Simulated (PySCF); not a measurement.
## How methods differ on the ionisation energy of Fr⁴⁷⁺

Fr⁴⁷⁺ [Kr] 4d4 [4d3/2^4, M_J = 0] → Fr⁴⁸⁺ [Kr] 4d3 [4d3/2^3, M_J = 3/2], as a difference of total energies. Calculation: PySCF 2.14, in an uncontracted even-tempered set (16 s from 6.6 bohr⁻², ratio 2.8; 14 p from 8.5 bohr⁻², ratio 2.8; 9 d from 8.5 bohr⁻², ratio 2.8; 3 f from 33 bohr⁻², ratio 3); the two-component X2C-1e Hamiltonian. Correlated levels: [Ar] 3d10 frozen; the 90 highest virtual spinors dropped. "Screened" scales the spin-orbit matrix elements by Boettger's factors to mimic the two-electron term; Breit and QED terms are absent.

```
                    method  ionisation energy (eV)
           GHF (spin-free)                  2544.5
          GMP2 (spin-free)                  2544.5
 GHF (screened spin-orbit)                  2565.8
GMP2 (screened spin-orbit)                  2566.3
```

Breit and QED terms and the two-electron picture change are absent.

The spin-free rows relax to the high-spin LS determinant and lack the spin-orbit shift.

The labels give the starting determinants; with spin-orbit coupling the two ends relaxed to ⟨J²⟩ = 0.00, ⟨L²⟩ = 2.57, ⟨S²⟩ = 2.57 and ⟨J²⟩ = 3.76, ⟨L²⟩ = 7.66, ⟨S²⟩ = 2.18.

For comparison: 2564 ± 4 eV (theoretical estimate listed by NIST; NIST Atomic Spectra Database, ionization energies).
